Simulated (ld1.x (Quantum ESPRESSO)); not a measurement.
**Building the TM potential for Pa (LDA (PZ), scalar-relativistic).**

Pa (Z = 91), norm-conserving Troullier–Martins (Kleinman–Bylander form), made with ld1.x (Quantum ESPRESSO) 7.5 (LDA (PZ), scalar-relativistic). Core [Rn], reference 5f1.5 6d1.5 7s2 7p0. Waves: 7s (bound): rc 3.35 bohr; 7p (bound, empty): rc 4.05 bohr; 6d (bound): rc 4.20 bohr; 5f (bound): rc 1.80 bohr. Local part: all-electron potential smoothed inside 2.50 bohr (lloc = -1). Core correction: Bessel-smoothed model core inside 1.40 bohr.

All-electron outer shells of the reference configuration (LDA (PZ), scalar-relativistic, ld1.x):

| shell | level (eV) | outermost node (bohr) | outermost maximum (bohr) |
| --- | --- | --- | --- |
| 6s | -47.22 | 0.80 | 1.37 |
| 6p | -23.51 | 0.90 | 1.65 |
| 7s | -4.50 | 1.78 | 3.45 |
| 5f | -3.85 | 0.45 | 1.11 |
| 6d | -2.87 | 1.10 | 2.43 |
| 7p | -1.29 | 2.24 | 4.90 |

(1) Estimate the cutoffs (Ry, on a coarse ladder) from which the occupation-weighted sum of valence levels, in a spherical-Bessel basis at the reference potential, stays within 10 and 1 mRy of its value at 400 Ry.

(2) Does the potential have ghost states?

(3) Which valence shell sets the plane-wave cutoff?

(4) Tests: 5f2 6d1 7s2 7p0; 5f2 6d1 7s1 7p0; 5f2 6d1 7s0 7p0; 5f2 6d1 7s0 7p1; 5f1 6d2 7s1 7p0; 5f2 6d2 7s1 7p0; 5f1 6d2 7s2 7p0. Which has the largest error in its energy relative to the reference configuration, and how large is it?

Answers

(1) 80 Ry and 90 Ry.

(2) Ghost states, extra bound levels that the all-electron valence spectrum of the same l lacks: s at -52.3 eV, p at -18.9 eV. A true bound ghost makes a file unfit for plane-wave use.

(3) 5f: its level needs 90 Ry to come within 1 mRy, against 10 Ry for 6d.

(4) 5f2 6d1 7s0 7p0, with -225 meV (all-electron minus pseudo) on +18.66 eV.

The calculation behind this took 4.6 s of wall time on one thread (processor not recorded).
